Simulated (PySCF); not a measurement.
Isomers of C5H8OS, one GFN2-xTB conformer each. Single-point energies are computed at PBE0/pcSseg-1 (PySCF, gas phase, no added dispersion term), electronic only.

Task: Rank them by PBE0/pcSseg-1 energy, lowest first (kcal/mol).
A. `[O:1]=[S@:2]1[CH:3]=[CH:4][CH2:5][CH2:6][CH2:7]1` with O1–S2–C3–C4 135°, C3–C4–C5–C6 7°, C4–C5–C6–C7 -46°, C5–C6–C7–S2 76°
B. `[CH3:1][O:2][C@H:3]1[CH2:4][CH:5]=[CH:6][S:7]1` with C1–O2–C3–C4 173°, O2–C3–C4–C5 107°, C3–C4–C5–C6 10°, C5–C6–S7–C3 -7°, O2–C3–S7–C6 -107°
C. `[CH3:1][C:2]1=[CH:3][S@:4](=[O:5])[CH2:6][CH2:7]1` with C2–C3–S4–O5 90°, C3–S4–C6–C7 26°, S4–C6–C7–C2 -29°, C1–C2–C7–C6 -163°
D. `[O:1]=[C:2]1[CH2:3][CH2:4][S:5][CH2:6][CH2:7]1` with O1–C2–C3–C4 -118°, C2–C3–C4–S5 -63°, C3–C4–S5–C6 59°, C4–S5–C6–C7 -59°

Result: D (0.0), B (24.9), C (44.2), A (48.3).

As drawn, the lowest has a C=O bond, which the highest lacks; the highest has an S=O bond and a C=C bond outside aromatic rings, which the lowest lacks. GFN2-xTB itself gives, in the same order: 0.0, 12.1, 18.9, 23.7. Both levels put the same isomer lowest; measured from each level's own lowest isomer, the values differ by up to 25.3 kcal/mol (CC1=C[S@](=O)CC1: 18.9 against 44.2).

Task: Which frontier levels, dipoles and rotational constants go with these structures?

Result: 
```tsv
SMILES	HOMO (eV, PBE0/pcSseg-1)	LUMO (eV)	dipole (D)	A, B, C (MHz)
O=C1CCSCC1	-6.75	-0.67	1.34	3928, 1868, 1401
CO[C@H]1CC=CS1	-6.02	0.41	1.14	3907, 1899, 1419
CC1=C[S@](=O)CC1	-6.41	-0.45	4.57	4444, 1689, 1430
O=[S@]1C=CCCC1	-6.47	-0.46	4.63	4218, 1948, 1474
```

Timing: 4 timed runs behind this (PBE0/pcSseg-1 NMR shielding; inputs of 15 atoms) needed 15 to 39 s of wall time each, on one thread of Arm Neoverse N1 or Arm Neoverse V2 (where recorded). Some hosts were shared with other jobs, which can slow a run.
